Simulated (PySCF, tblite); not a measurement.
Isomers of C3H14N2SSi2, one GFN2-xTB conformer each. Single-point energies are computed at PBE0/pcSseg-1 (PySCF, gas phase, no added dispersion term), electronic only.

Question: Rank them by PBE0/pcSseg-1 energy, lowest first (kJ/mol).
A. `[CH3:1][CH2:2][Si@@H:3]([NH:4][CH3:5])[S:6][SiH2:7][NH2:8]` with C1–C2–Si3–N4 174°, C2–Si3–N4–C5 -59°, C2–Si3–S6–Si7 172°, Si3–S6–Si7–N8 169°, S6–Si7–N8–H 26° and 169°
B. `[CH3:1][N:2]([CH3:3])[Si@@H:4]([CH3:5])[S:6][SiH2:7][NH2:8]` with C1–N2–Si4–C5 50°, N2–Si4–S6–Si7 -170°, Si4–S6–Si7–N8 76°, S6–Si7–N8–H 175° and 36°
C. `[CH3:1][S:2][SiH2:3][NH:4][SiH2:5][N:6]([CH3:7])[CH3:8]` with C1–S2–Si3–N4 180°, S2–Si3–N4–Si5 -170°, Si3–N4–Si5–N6 -161°, N4–Si5–N6–C7 43°
D. `[CH3:1][S:2][Si@H:3]([CH2:4][CH2:5][NH2:6])[SiH2:7][NH2:8]` with C1–S2–Si3–C4 171°, S2–Si3–C4–C5 52°, Si3–C4–C5–N6 176°, C4–C5–N6–H 63° and -179°, S2–Si3–Si7–N8 163°
E. `[CH3:1][N:2]([SiH2:3][NH2:4])[SiH2:5][CH2:6][CH2:7][SH:8]` with C1–N2–Si3–N4 75°, N2–Si3–N4–H -174° and -33°, C1–N2–Si5–C6 -48°, N2–Si5–C6–C7 -155°, Si5–C6–C7–S8 -53°

Answer: A (0.0), B (11.3), C (80.7), E (136.0), D (160.7).

As drawn, the highest has an Si–Si bond, which the lowest lacks. GFN2-xTB itself gives, in the same order: 30.2, 13.3, 0.0, 114.4, 234.1. GFN2-xTB puts CS[SiH2]N[SiH2]N(C)C lowest instead; measured from each level's own lowest isomer, the values differ by up to 80.7 kJ/mol (CS[SiH2]N[SiH2]N(C)C: 0.0 against 80.7).

Which frontier levels, dipoles and rotational constants go with these structures?

| SMILES | HOMO (eV, PBE0/pcSseg-1) | LUMO (eV) | dipole (D) | A, B, C (MHz) |
| --- | --- | --- | --- | --- |
| CC[Si@@H](NC)S[SiH2]N | -6.64 | 0.46 | 0.99 | 1553, 686.1, 510.2 |
| CN(C)[Si@@H](C)S[SiH2]N | -6.30 | 0.60 | 1.82 | 2278, 661.0, 554.2 |
| CS[SiH2]N[SiH2]N(C)C | -6.48 | -0.02 | 0.89 | 3698, 413.5, 388.6 |
| CN([SiH2]N)[SiH2]CCS | -6.60 | 0.50 | 3.26 | 2859, 449.1, 434.6 |
| CS[Si@H](CCN)[SiH2]N | -6.47 | -0.50 | 1.46 | 1140, 782.9, 487.3 |

What happens when harmonic zero-point energies from GFN2-xTB frequencies are added?

| SMILES | ZPE (kJ/mol) | electronic (kJ/mol) | with ZPE (kJ/mol) |
| --- | --- | --- | --- |
| CC[Si@@H](NC)S[SiH2]N | 449.7 | 0.0 | 0.0 |
| CN(C)[Si@@H](C)S[SiH2]N | 448.9 | 11.3 | 10.5 |
| CS[SiH2]N[SiH2]N(C)C | 442.6 | 80.7 | 73.6 |
| CN([SiH2]N)[SiH2]CCS | 434.0 | 136.0 | 120.3 |
| CS[Si@H](CCN)[SiH2]N | 447.7 | 160.7 | 158.7 |

The zero-point energies span 15.7 kJ/mol. The order is unchanged.

Wall-clock times with 22 atoms in the input: PBE0/pcSseg-1 NMR shielding in PySCF (5 runs), 70 s to 2.6 min each. They ran on one thread of Arm Neoverse N1 or Intel Xeon at 2.5 GHz. Each time covers all that its run computed. The hosts were shared with other jobs.
